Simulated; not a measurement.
An input meant for Li11F11 (started as a model of: (LiF)11 cage of four- and six-membered rings) (charge 0, singlet).

```yaml
crystal:
  periodic: [false, false, false]
  atoms:
    - {symbol: Li, position_ang: [0.829338, 0.912933, -2.909893]}
    - {symbol: F, position_ang: [0.948424, 2.000195, -1.509927]}
    - {symbol: Li, position_ang: [-0.867881, 1.913433, -1.518045]}
    - {symbol: F, position_ang: [-0.979818, 0.968990, -3.029945]}
    - {symbol: Li, position_ang: [-0.885426, -0.795959, -2.750505]}
    - {symbol: F, position_ang: [0.942196, -0.862277, -2.752188]}
    - {symbol: Li, position_ang: [1.626786, -1.408446, -1.224540]}
    - {symbol: F, position_ang: [2.272109, -0.248453, 0.000660]}
    - {symbol: Li, position_ang: [1.719051, 1.455207, 0.000650]}
    - {symbol: F, position_ang: [0.947552, 1.999922, 1.510883]}
    - {symbol: Li, position_ang: [-0.868763, 1.913162, 1.517932]}
    - {symbol: F, position_ang: [-1.669889, 1.417022, -0.000334]}
    - {symbol: Li, position_ang: [-2.166791, -0.307892, -0.000628]}
    - {symbol: F, position_ang: [-1.674245, -1.440667, -1.320636]}
    - {symbol: Li, position_ang: [-0.891459, -2.390140, -0.000494]}
    - {symbol: F, position_ang: [0.868102, -2.498450, 0.000001]}
    - {symbol: Li, position_ang: [1.626121, -1.408752, 1.225218]}
    - {symbol: F, position_ang: [-1.675055, -1.440994, 1.319396]}
    - {symbol: Li, position_ang: [0.827653, 0.912295, 2.910500]}
    - {symbol: F, position_ang: [-0.981576, 0.968331, 3.029519]}
    - {symbol: Li, position_ang: [-0.887022, -0.796570, 2.749826]}
    - {symbol: F, position_ang: [0.940603, -0.862888, 2.752559]}
basis:
  gaussian: {orbitals: "6-31G*"}
magnetization: {spin_polarized: true, initial_magnetization: 0}
hamiltonian: {xc: {name: B2PLYP}, dispersion: d4}
accuracy: high
```

```sh
$ dft run in.yaml --threads 4 --pin off --events-out ev --progress --plain --max-ram 6963MiB
```

It prints (some lines left out):

```
Error: invalid value for `hamiltonian.dispersion`: no damping is tabulated for this functional; type it, or the functional that lends it
```

In this input the program holds no damping parameters for this pairing of functional and dispersion term, so they'd have to be typed. The input was rejected before any iteration.

Cost: the calculation behind this (22 atoms in its input) lasted 0.05 s of wall time on 4 threads of Arm Neoverse V2. The host was shared, so the time is rough. The program was a development build.
